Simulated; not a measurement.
Reaction (ligand exchange at the In–N bond): `C[N](C)[In]([NH2])[Cl]` + NH₃ → `[NH2][In]([NH2])[Cl]` + dimethylamine

Calculated with an electronic-structure code (gas phase, PBE0-D4/def2-TZVP geometries, no zero-point term in ΔE). CCSD(T)/CBS is the MP2 limit (def2-TZVPP, def2-QZVPP) plus CCSD(T) − MP2 in def2-TZVPP, frozen cores. This one scheme is used for every species. Functionals use def2-TZVPP. Elements past krypton have def2 core potentials. For In outer-core shells are correlated without core-valence functions, which leaves a few kJ/mol of doubt a bond. Each species was taken in one conformer, which may not be the lowest.

(1) Is it downhill or uphill in electronic energy at CCSD(T)/CBS, and by how much? (An estimate is asked.)

(2) What do these levels give: PBE0-D4, ωB97M-V, B2PLYP, PBE0, SCS-MP2/def2-TZVPP, HF/def2-QZVPP? (An estimate is asked.)

Largest T1 diagnostic among the species: 0.014.

## Answers

(1) The calculation gave: Nearly level: ΔE = +0.01 eV.

(2) The calculation gave: PBE0-D4 -0.04, ωB97M-V -0.06, B2PLYP -0.06, PBE0 -0.10, SCS-MP2/def2-TZVPP -0.01, HF/def2-QZVPP -0.19 eV.

In def2-TZVPP, CCSD(T) changes the Hartree–Fock value by +0.19 eV (the triples alone add +0.03 eV) and MP2 changes it by +0.23 eV. The D4 term adds +0.09 eV with B3LYP and +0.05 eV with PBE0; it sums over pairs of atoms, weighted by their polarisabilities, and B3LYP, whose exchange is more repulsive, gets the larger term.

B3LYP here is the variant with VWN-RPA as its local correlation; programs differ in this.

Wall times of runs on species here (4 to 14 atoms): PBE0-D4/def2-TZVPP single point (4 runs), 0.46 to 3.6 s each on 2 to 4 threads, plus one NVIDIA H100 GPU for one of the runs; PBE0-D4/def2-TZVP vibrational analysis (3 runs), 7.5 s to 2.5 min each on 2 to 4 threads. They ran on AMD EPYC 7R13 or Arm Neoverse N1 (where recorded). Some hosts and some GPUs were shared, so the times are rough. The program was a development build.
